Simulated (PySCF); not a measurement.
Ground-state electric properties of a mixed set of molecules.

All values: B3LYP/def2-SVPD (PySCF) at PBE0-D3(BJ)/def2-SVP geometries, gas phase, one conformer each. Core orbitals are frozen in the response; Δα² is half the sum of the squared differences of the principal polarisabilities. The calculation is non-relativistic, for germanium and selenium too.

(1) Rank by mean static polarisability, lowest first.
A. `C[S][GeH3]`
B. `F[C@@H]1C[C@H]1C(Cl)Cl`
C. `Cl[Se]Cl`
D. `C#Cc1ccncc1`
E. `O(C)BSC`

(2) Rank by dipole moment, lowest first.
A. 2-ethynylpyridine (`C#Cc1ccccn1`)
B. `[CH3:1][O:2][BH:3][S:4][CH3:5]` with C1–O2–B3–S4 0°, O2–B3–S4–C5 180°
C. 4-ethynylpyridine (`C#Cc1ccncc1`)
D. `C[S][GeH3]`
E. `[Se](Cl)Cl`

(3) Rank by polarisability anisotropy Δα, highest first.
A. `C#Cc1ccccn1`
B. `C#CC1=CC=NC=C1`
C. `Cl[Se]Cl`
D. `C[S][GeH3]`

## Answers

(1) C (8.67 Å³), E (9.93 Å³), A (10.15 Å³), B (11.31 Å³), D (13.19 Å³).

(2) B (0.68 D), E (1.12 D), D (1.46 D), C (2.01 D), A (2.38 D).

(3) A (11.37 Å³), B (10.50 Å³), C (4.31 Å³), D (3.11 Å³).

All values together:

```json
{"SMILES": "C#Cc1ccccn1", "formula": "C7H5N", "μ (D)": "2.38", "HOMO (eV)": "-7.02", "LUMO (eV)": "-1.64", "α (Å³)": "13.31", "Δα (Å³)": "11.37", "electrons": "54", "α per electron (Å³)": "0.246", "ΔSCF removal energy (eV)": "9.01"}
{"SMILES": "C[S][GeH3]", "formula": "CH6GeS", "μ (D)": "1.46", "HOMO (eV)": "-6.57", "LUMO (eV)": "-0.43", "α (Å³)": "10.15", "Δα (Å³)": "3.11", "electrons": "60", "α per electron (Å³)": "0.169", "ΔSCF removal energy (eV)": "8.95"}
{"SMILES": "F[C@@H]1C[C@H]1C(Cl)Cl", "formula": "C4H5Cl2F", "μ (D)": "2.06", "HOMO (eV)": "-8.35", "LUMO (eV)": "-0.59", "α (Å³)": "11.31", "Δα (Å³)": "3.25", "electrons": "72", "α per electron (Å³)": "0.157", "ΔSCF removal energy (eV)": "–"}
{"SMILES": "C#Cc1ccncc1", "formula": "C7H5N", "μ (D)": "2.01", "HOMO (eV)": "-7.36", "LUMO (eV)": "-1.85", "α (Å³)": "13.19", "Δα (Å³)": "10.50", "electrons": "54", "α per electron (Å³)": "0.244", "ΔSCF removal energy (eV)": "–"}
{"SMILES": "COBSC", "formula": "C2H7BOS", "μ (D)": "0.68", "HOMO (eV)": "-6.94", "LUMO (eV)": "-0.24", "α (Å³)": "9.93", "Δα (Å³)": "4.49", "electrons": "48", "α per electron (Å³)": "0.207", "ΔSCF removal energy (eV)": "9.29"}
{"SMILES": "Cl[Se]Cl", "formula": "SeCl2", "μ (D)": "1.12", "HOMO (eV)": "-6.94", "LUMO (eV)": "-3.24", "α (Å³)": "8.67", "Δα (Å³)": "4.31", "electrons": "68", "α per electron (Å³)": "0.127", "ΔSCF removal energy (eV)": "–"}
```

Conformers: `[F:1][C@@H:2]1[CH2:3][C@H:4]1[CH:5]([Cl:6])[Cl:7]` with C3–C4–C5–Cl6 -81°; `[CH3:1][O:2][BH:3][S:4][CH3:5]` with C1–O2–B3–S4 0°, O2–B3–S4–C5 180°.

A dash marks a removal energy that wasn't run or isn't settled.

Problem. How closely does the mean polarisability follow the number of electrons in this set?

Solution. The correlation coefficient is -0.33; α per electron runs from 0.127 to 0.246 Å³.

Run times: 6 timed runs behind this (TDDFT B3LYP/def2-SVPD; inputs of 3 to 13 atoms) needed 4.4 s to 3.1 min of wall time each (median 80 s), on one thread of Arm Neoverse N1 (where recorded). Some hosts were shared, so the times are rough.
